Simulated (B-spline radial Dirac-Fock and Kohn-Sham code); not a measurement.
# X-ray scattering factor of Ta⁺

System: tantalum as Ta⁺, [Xe] 4f14 5d3 6p1 (not the ground configuration).

The computed values come from a radial atomic solver: Dirac-Fock densities. f₀ is the Fourier transform of the spherical electron density, S the Waller-Hartree incoherent function, and s = sin θ/λ. The electron scattering factor follows from the Mott-Bethe formula f_e = 0.023934 Å⁻¹·(Z − f₀)/s².

```tsv
s (Å⁻¹)	f₀	S	f_e (Å)
0	72.000	0.000	–
0.05	70.928	1.361	19.838
0.1	68.355	3.867	11.117
0.15	65.185	6.431	8.313
0.2	61.781	8.960	6.713
0.25	58.291	11.397	5.633
0.3	54.845	13.737	4.828
0.35	51.546	15.975	4.192
0.4	48.451	18.103	3.672
0.45	45.582	20.105	3.241
0.5	42.935	21.973	2.878
0.6	38.232	25.307	2.312
0.7	34.183	28.208	1.896
0.8	30.668	30.817	1.583
0.9	27.625	33.218	1.341
1	25.019	35.451	1.148
1.1	22.821	37.538	0.993
1.2	20.994	39.501	0.864
1.4	18.252	43.108	0.669
1.6	16.355	46.300	0.530
1.8	14.916	49.046	0.429
2	13.679	51.355	0.355
2.5	10.855	55.622	0.238
3	8.454	58.571	0.172
3.5	6.748	60.801	0.129
4	5.685	62.566	0.101
5	4.572	65.161	0.066
6	3.817	66.936	0.046
```

f₀ starts at the number of electrons, 72, and has fallen to half at s ≈ 0.66 Å⁻¹. The sum of ⟨r²⟩ over the electrons is 62.28 bohr². For an ion f_e diverges as s goes to zero, because of the net charge.
